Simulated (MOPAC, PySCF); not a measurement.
[Cd(OCH3)(SH)], neutral singlet in the gas phase. 

Cartesian coordinates (Å):
```xyz
8

Cd    -0.4112    -0.1039    -0.2274
O     -0.2307    -1.6496     0.9859
C     -1.0252    -1.8140     2.1276
H     -0.8967    -1.0092     2.8827
H     -0.7364    -2.7608     2.6236
H     -2.1125    -1.8884     1.9117
S     -0.5136     1.6328    -1.7801
H      0.3001     2.4315    -1.0501
```
Charge 0, multiplicity 1.

All levels are single points at this geometry (r2SCAN-D4/def2-SVP); Pople sets use spherical d functions. Orbital energies aren't observables, and empty levels follow the basis.

HF/6-31G* (LANL2DZ on Cd) in PySCF gives dipole (D) = 1.55.

Problem. Estimate the dipole (D) from each of these levels: B3LYP-D3(BJ)/def2-TZVP in PySCF; TPSSh-D3(BJ)/def2-TZVP in PySCF; B3LYP/LANL2DZ in PySCF; BP86/6-31G* (LANL2DZ on Cd) in PySCF; M06-2X/6-31G* (LANL2DZ on Cd) in PySCF; SVWN5/6-31G* (LANL2DZ on Cd) in PySCF; PM3 in MOPAC; PM6 in MOPAC.

Solution. 
| level | dipole (D) |
|---|---|
| B3LYP-D3(BJ)/def2-TZVP in PySCF | 1.24 |
| TPSSh-D3(BJ)/def2-TZVP in PySCF | 1.23 |
| B3LYP/LANL2DZ in PySCF | 1.85 |
| BP86/6-31G* (LANL2DZ on Cd) in PySCF | 1.40 |
| M06-2X/6-31G* (LANL2DZ on Cd) in PySCF | 1.43 |
| SVWN5/6-31G* (LANL2DZ on Cd) in PySCF | 1.49 |
| PM3 in MOPAC | 1.76 |
| PM6 in MOPAC | 2.22 |
